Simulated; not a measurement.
A CCSD(T) single point on C2H8OSSi, SMILES `[SiH3]OCCS`.

```yaml
crystal:
  periodic: [false, false, false]
  atoms:
    - {symbol: Si, position_ang: [-1.877744, -0.341718, 1.391423]}
    - {symbol: O, position_ang: [-0.629347, -0.705832, 0.384344]}
    - {symbol: C, position_ang: [0.305133, 0.259864, -0.048609]}
    - {symbol: C, position_ang: [1.311101, -0.414060, -0.954058]}
    - {symbol: S, position_ang: [2.594722, 0.718726, -1.528833]}
    - {symbol: H, position_ang: [-1.373026, 0.187989, 2.688649]}
    - {symbol: H, position_ang: [-2.761013, 0.691231, 0.781370]}
    - {symbol: H, position_ang: [-2.625811, -1.601461, 1.602898]}
    - {symbol: H, position_ang: [0.824560, 0.713415, 0.804620]}
    - {symbol: H, position_ang: [-0.202902, 1.067140, -0.593657]}
    - {symbol: H, position_ang: [0.811233, -0.887591, -1.799945]}
    - {symbol: H, position_ang: [1.837203, -1.196588, -0.403248]}
    - {symbol: H, position_ang: [1.806192, 1.474383, -2.310152]}
basis:
  gaussian: {orbitals: def2-SVP}
correlation: {method: ccsd_t}
```

```sh
$ dft run in.yaml --threads 4 --pin off --events-out ev --progress --plain
```

The program prints (abridged):

```
Functional definition: HF
1159 factors; integrals over basis functions are off by at most 1.1e-3 eV
mean field evaluation 1: about -22893.1237 eV, gradient 3.1e1 eV
mean field evaluation 2: about -22893.1291 eV, gradient 3.1e1 eV
mean field evaluation 4: about -22895.8259 eV, gradient 4.3e0 eV
mean field evaluation 8: about -22895.8788 eV, gradient 1.3e-4 eV
mean field -22895.87879939 eV, -841.4080264935 hartree, gradient 1.8e-6 eV, S^2 0.000000; 0 other end points of the search recorded, 0 dependent functions left out
13 core orbitals not correlated: weight in the atoms' cores, before any rotation towards them, 1.000 or more for the frozen orbitals, at most 0.000 for the correlated occupied ones
reference -22895.87879939 eV, -841.4080264935 hartree; 16, 16 occupied and 89, 89 virtual orbitals, 1159 factors
second order -19.05714574 eV of doubles, -0.00000000 eV of singles
cycle   1  -20.17364171 eV  change    -1.1e0 eV  update   1.0e-1
cycle   2  -20.74606630 eV  change   -5.7e-1 eV  update   2.9e-2
cycle   3  -20.85896064 eV  change   -1.1e-1 eV  update   1.3e-2
cycle   4  -20.85608537 eV  change    2.9e-3 eV  update   2.9e-3
cycle   5  -20.85630986 eV  change   -2.2e-4 eV  update   1.1e-3
cycle   6  -20.85641004 eV  change   -1.0e-4 eV  update   3.2e-4
cycle   7  -20.85624696 eV  change    1.6e-4 eV  update   1.1e-4
cycle   8  -20.85621985 eV  change    2.7e-5 eV  update   4.1e-5
cycle   9  -20.85622592 eV  change   -6.1e-6 eV  update   1.3e-5
perturbative correction -0.55976490 eV, -0.0205709807 hartree
Total energy: -22917.29479021 eV, -842.1950496398 hartree
```

Run time 9.6 s (4 threads of a server CPU on a shared host); peak host memory 0.61 GiB.

MP2 recovers 89.0 % of the CCSD(T) correlation energy and the triples give 2.6 %; T1 = 0.0101.
